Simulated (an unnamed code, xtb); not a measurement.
## CH4OSZn: which of two isomers lies lower

We compare a, `C[S][Zn][OH]`, a singlet, with b, `O[CH2][Zn][SH]`, a singlet. Both are isolated molecules in the gas phase, relaxed with B3LYP-D3(BJ)/def2-SVP; the shapes shown needn't be the lowest conformers.

a (Å):

```xyz
8

C    -1.6628    0.9416   -0.8345
O     1.5897   -0.6726    2.0956
S    -0.1556    0.0292   -1.3864
Zn    0.7665   -0.4165    0.5358
H    -1.4113    1.8611   -0.2875
H    -2.3239    0.3149   -0.2194
H    -2.2063    1.2219   -1.7480
H     1.4170   -1.5334    2.4990
```

b (Å):

```tsv
atom	x (Å)	y (Å)	z (Å)
C	-2.7207	0.1865	0.7334
O	-3.4873	-0.9750	1.0194
S	1.0442	-0.9919	-0.6378
Zn	-0.9490	-0.3854	0.0794
H	0.5225	-1.9878	-1.3953
H	-3.1993	0.8274	-0.0364
H	-2.5779	0.8278	1.6284
H	-4.3530	-0.6955	1.3469
```

**Question.** Estimate which is lower in electronic energy at CCSD(T)/def2-SVP + ΔMP2/def2-TZVPP, and by roughly how much.

**Answer.** The CCSD(T)/def2-SVP + ΔMP2/def2-TZVPP calculation puts structure a lower, by 97.4 kJ/mol.

The same difference at several levels:

```csv
level,geometry,E(b) − E(a) (kJ/mol),departure from the last row (kJ/mol),"job, with rough time for the two"
B3LYP-D3(BJ)/def2-SVP,B3LYP-D3(BJ)/def2-SVP,+78.5,−18.9,"optimisation, 3.5 min"
HF/def2-SVP,B3LYP-D3(BJ)/def2-SVP,+80.5,−16.9,part of the CCSD(T) run
MP2/def2-SVP,B3LYP-D3(BJ)/def2-SVP,+85.8,−11.6,part of the CCSD(T) run
CCSD(T)/def2-SVP,B3LYP-D3(BJ)/def2-SVP,+79.2,−18.2,single point
CCSD(T)/def2-SVP + ΔMP2/def2-TZVPP,B3LYP-D3(BJ)/def2-SVP,+97.4,,"single point, 30 s"
```

As drawn, b has 1 C–O, 1 C–Zn, 1 S–H in place of 1 C–S, 1 O–Zn, 1 C–H.

The levels shown agree on the order. The largest departure from CCSD(T)/def2-SVP + ΔMP2/def2-TZVPP is that of B3LYP-D3(BJ)/def2-SVP, 18.9 kJ/mol. Levels run at GFN2-xTB geometries aren't shown. The last row adds to CCSD(T) the change of the MP2 difference between the two basis sets, here +18.2 kJ/mol, a large step that makes the value less sure.

With harmonic frequencies from B3LYP-D3(BJ)/def2-SVP (ideal gas, rigid rotor, one conformer each, 298.15 K, 1 atm): on the last row, ΔE + ΔZPE = +91.8 kJ/mol. A mode under 50 cm⁻¹ makes harmonic enthalpies and free energies unreliable, so none is given.

The correlated steps freeze 12 core orbitals; the last core shell of Zn is correlated, in a basis made for valence electrons. Run with the unnamed code; the last row on 2 threads of Arm Neoverse V1 on a shared host.

Timing: on 2 threads of Arm Neoverse V1. The machines were shared, so the times are rough. The unnamed code was a development build.
